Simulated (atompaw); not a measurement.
# Ga: PAW (atompaw) pseudisation with PBE, scalar-relativistic reference atom.

```
Element                 : Ga (Z = 31)
Generator               : atompaw 4.2.0.5
Type                    : PAW
Functional              : PBE
Relativity              : scalar-relativistic
Frozen core             : [Ne]
Valence charge          : 21
Reference configuration : 3s2 3p6 3d10 4s2 4p1
Partial waves           : 3s (bound): rc 0.75 bohr; 4s (bound): rc 1.20 bohr; 3p (bound): rc 0.80 bohr; 4p (bound): rc 1.30 bohr; 3d (bound): rc 1.30 bohr; 3d channel at 0.65 Ry: rc 0.65 bohr; 4f channel at 0.2 Ry: rc 1.30 bohr; 4f channel at 1.75 Ry: rc 1.30 bohr
Local potential         : vpsmatchnc scheme with l = 4 at 1 Ry, radius 1.25 bohr
Core correction         : smooth core density matched at 0.95 bohr
Augmentation charge     : sinc compensation charge, radius 1.20 bohr; PAW radius 1.30 bohr; waves and projectors: custom polynom2 7 10 vanderbiltortho
```

All-electron outer shells of the reference configuration (PBE, scalar-relativistic, ld1.x):

```
shell  level (eV)  outermost node (bohr)  outermost maximum (bohr)
   2s    -1262.33                   0.07                      0.18
   2p    -1098.84                      –                      0.15
   3s     -148.13                   0.27                      0.56
   3p      -98.86                   0.24                      0.56
   3d      -19.15                      –                      0.53
   4s       -8.95                   0.81                      1.90
   4p       -2.58                   0.87                      2.53
```

**Question.** Is a potential produced?

**Answer.** No. atompaw 4.2.0.5 stopped with "atompaw: The overlap operator has at least one negative eigenvalue!": the overlap operator built from these waves and projectors is not positive definite.

The atompaw run behind this lasted 7.8 s of wall time on one thread (processor not recorded).
